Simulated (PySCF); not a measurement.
Donors bound to In(Cl)3. All species are isolated molecules in the gas phase. One relaxed conformer stands for each flexible species; it need not be the lowest. Strings in code marks are SMILES.

The charge on the central atom (Mulliken) from two functionals at the same geometries (B3LYP-D3(BJ)/def2-SVP), both in PySCF: PBE-D3(BJ)/def2-TZVP and B3LYP-D3(BJ)/def2-TZVP. B3LYP has the VWN-RPA correlation part, as in Gaussian. 

| species | PBE-D3(BJ)/def2-TZVP (e) | B3LYP-D3(BJ)/def2-TZVP (e) |
|---|---|---|
| adduct with NH3 ([In(Cl)3(NH3)]) | 0.84 | 0.94 |
| adduct with N(CH3)3 ([In(Cl)3(N(CH3)3)]) | 0.83 | 0.93 |
| adduct with O(CH3)2 ([In(Cl)3(O(CH3)2)]) | 0.88 | 0.98 |
| adduct with pyridine | 0.82 | 0.92 |
| adduct with CH3CN ([In(Cl)3(CH3CN)]) | 0.85 | 0.95 |
| adduct with CH3OH ([In(Cl)3(CH3OH)]) | 0.88 | 0.97 |

Over these rows, drawn at random from the members with no instability flagged (it was tested for open shells, ions and some series alone), PBE minus B3LYP-D3(BJ): mean -0.10 e, from -0.10 e to -0.09 e.
